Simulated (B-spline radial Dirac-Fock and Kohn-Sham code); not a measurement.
**Elastic scattering of 100 keV electrons by the U atom**

Level of theory: relativistic (Dirac) partial waves in the static field of the Dirac-Fock atom with Furness-McCarthy exchange, without polarisation or absorption potentials; a B-spline atomic structure program.

Input file task.json (cfg lists n, l and occupation; rrms is the nuclear radius in fm):

```json
{"items": [{
  "Z": 92,
  "q": 0,
  "cfg": [[1, 0, 2], [2, 0, 2], [2, 1, 6], [3, 0, 2], [3, 1, 6], [3, 2, 10], [4, 0, 2], [4, 1, 6], [4, 2, 10], [4, 3, 14], [5, 0, 2], [5, 1, 6], [5, 2, 10], [5, 3, 3], [6, 0, 2], [6, 1, 6], [6, 2, 1], [7, 0, 2]],
  "A": 238,
  "rrms": 5.8571,
  "do": "elastic",
  "energies": [[100000, 0]],
  "theta": [0, 1, 2, 3, 5, 7, 10, 15, 20, 25, 30, 40, 50, 60, 70, 80, 90, 100, 110, 120, 130, 140, 150, 160, 170, 180]
}]}
```

Launch: `python xray2_run.py task.json out`

```
θ (°)  dσ/dΩ (a₀²/sr)  Sherman function
    0            1590             0.000
    1             223             0.000
    2            45.5             0.000
    3            14.7             0.000
    5            3.16             0.000
    7            1.09             0.000
   10           0.339             0.000
   15          0.0878             0.001
   20          0.0318             0.007
   25          0.0144             0.017
   30         0.00764             0.031
   40         0.00287             0.055
   50         0.00142             0.048
   60        0.000849            -0.004
   70        0.000572            -0.092
   80        0.000417            -0.200
   90        0.000322            -0.310
  100        0.000260            -0.405
  110        0.000217            -0.474
  120        0.000188            -0.506
  130        0.000167            -0.498
  140        0.000153            -0.451
  150        0.000143            -0.370
  160        0.000136            -0.262
  170        0.000133            -0.136
  180        0.000132             0.000
```

The total elastic cross section is 1.13 a₀², the first transport cross section 0.00678 a₀² and the second, weighted with (3/2) sin²θ, 0.0143 a₀². The mean deflection is ⟨1 − cos θ⟩ = 0.00598, and 0.11 % of the collisions scatter beyond 90°.

Values without a named source are computed, but for edge energies of neutral atoms, which are taken from tables.
